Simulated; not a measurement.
Reactions of `F[SiH](F)[Si](F)(F)F`.

Program: an electronic-structure code. Geometries: PBE0-D4/def2-TZVP. ΔE: electronic, gas phase. CCSD(T)/CBS adds triple-zeta CCSD(T) − MP2 to the extrapolated MP2 energy (def2 sets, frozen cores). This one scheme is used for every species. Functionals use def2-TZVPP. For Ge, Se outer-core shells are correlated without core-valence functions, which leaves a few kJ/mol of doubt a bond. Scalar relativity is left out up to krypton. Each species was taken in one conformer, which may not be the lowest.

```csv
reaction,PBE-D4 (kcal/mol),ωB97X-V (kcal/mol),HF/CBS(def2) (kcal/mol),CCSD(T)/CBS(def2) (kcal/mol)
`F[SiH](F)[Si](F)(F)F` + `CO[SiH2][S][GeH3]` → `CO[SiH2]S[SiH](F)F` + `F[Si](F)(F)[GeH3]`,-13.6,-14.0,-11.7,-14.5
`F[SiH](F)[Si](F)(F)F` + NH₃ → `N[Si](F)(F)F` + `F[SiH2]F`,-19.0,-24.2,-30.7,-25.6
`F[SiH](F)[Si](F)(F)F` + H–F → `F[SiH](F)F` + `F[SiH](F)F`,-39.3,-45.1,-53.9,-46.4
`F[SiH](F)[Si](F)(F)F` + `[OH][GeH3]` → `F[SiH](F)[O][GeH3]` + `F[SiH](F)F`,-35.3,-41.4,-49.9,-43.6
`F[SiH](F)[Si](F)(F)F` + `CBC(C)C` → `CB[Si](F)(F)F` + `CC(C)[SiH](F)F`,-3.2,-4.6,-4.7,-4.7
`F[SiH](F)[Si](F)(F)F` + `O[SiH3]` → `F[SiH](F)O[SiH3]` + `F[SiH](F)F`,-34.6,-40.6,-49.6,-43.0
`F[SiH](F)[Si](F)(F)F` + `O[SiH2]O` → `O[SiH2]O[SiH](F)F` + `F[SiH](F)F`,-33.9,-39.8,-49.0,-42.2
`F[SiH](F)[Si](F)(F)F` + H₂Se → `F[SiH](F)[SeH]` + `F[SiH](F)F`,-19.4,-21.2,-23.8,-23.5
`F[SiH](F)[Si](F)(F)F` + CH₃SH → `CS[Si](F)(F)F` + `F[SiH2]F`,-18.2,-20.4,-21.9,-21.8
```

Largest T1 diagnostic: 0.013, for `F[SiH](F)[Si](F)(F)F`.

Wall-clock times of runs on species here (2 to 16 atoms): PBE-D4/def2-TZVPP single point (22 runs), 0.2 to 9.5 s each on 2 to 4 threads, plus one NVIDIA H100 GPU for 3 of the runs; PBE0-D4/def2-TZVP vibrational analysis (19 runs), 1.2 s to 4.8 min each on 2 to 4 threads, plus one NVIDIA H100 GPU for 2 of the runs. They ran on various AMD EPYC, Arm Neoverse and Intel Xeon processors (where recorded). Some hosts and some GPUs were shared, and the program was a development build.
